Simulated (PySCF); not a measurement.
## Field gradients at the hydrogen positions

Species: [TcH9]2- (charge -2 and singlet state).
Cartesian coordinates in Å at the PBE0-D3(BJ)/def2-SVP level; atoms count from 1:
```
atom  x, y, z in Å
Tc1    0.0001    0.0003    0.0002
H2     0.8498    1.4174   -0.0027
H3    -1.6506    0.0204   -0.0054
H4     0.8142   -1.4371    0.0070
H5     1.1837   -0.0108    1.2057
H6     1.1889   -0.0187   -1.1998
H7    -0.5874    1.0485    1.1896
H8    -0.5804    1.0397   -1.1991
H9    -0.6129   -1.0260    1.1958
H10   -0.6055   -1.0338   -1.1914
```

Level: PBE0/pcSseg-1 (def2-TZVP on Tc) (PySCF, non-relativistic but for the core potentials past Kr); Q(2H) = 0.00286 b; rigid geometry, the same for H and D, with no vibrational averaging.

Problem. What are Vzz, η and χzz (234.96 MHz × Q × Vzz) at all hydrogens?

Solution. 
| atom | bonded to | bond length (Å) | Vzz (au) | η | χzz (kHz) |
| --- | --- | --- | --- | --- | --- |
| H2 | Tc1 | 1.652 | 0.1441 | 0.05 | 97 |
| H3 | Tc1 | 1.651 | 0.1445 | 0.04 | 97 |
| H4 | Tc1 | 1.652 | 0.1442 | 0.05 | 97 |
| H5 | Tc1 | 1.689 | 0.1312 | 0.05 | 88 |
| H6 | Tc1 | 1.689 | 0.1313 | 0.05 | 88 |
| H7 | Tc1 | 1.691 | 0.1307 | 0.05 | 88 |
| H8 | Tc1 | 1.690 | 0.1311 | 0.05 | 88 |
| H9 | Tc1 | 1.691 | 0.1307 | 0.05 | 88 |
| H10 | Tc1 | 1.690 | 0.1310 | 0.05 | 88 |

Problem. How does χzz go with the bond length over the 9 Tc–H bonds?

Solution. A straight-line fit has a slope of -2.3 kHz for each 0.01 Å, with a correlation coefficient of -1.00, over lengths from 1.651 to 1.691 Å. The longer bonds have the smaller couplings here.

Whether so highly charged an anion holds all its electrons in the gas phase wasn't checked; a finite basis holds them in any case. No counter-ion or solvent screens the charge of this multiply charged ion. Atoms past krypton carry effective core potentials; spin–orbit coupling is left out. The pcSseg-1 basis has no diffuse functions, a weakness for an anion. The HOMO energy is positive at this level (+2.60 eV), so the outermost electrons may be held by the finite basis alone. With so small a basis the couplings can be 20 % off.

The PBE0/pcSseg-1 Tc:def2-TZVP NMR shielding run behind this (10 atoms in its input) took 2 s of wall time on one thread (processor not recorded).
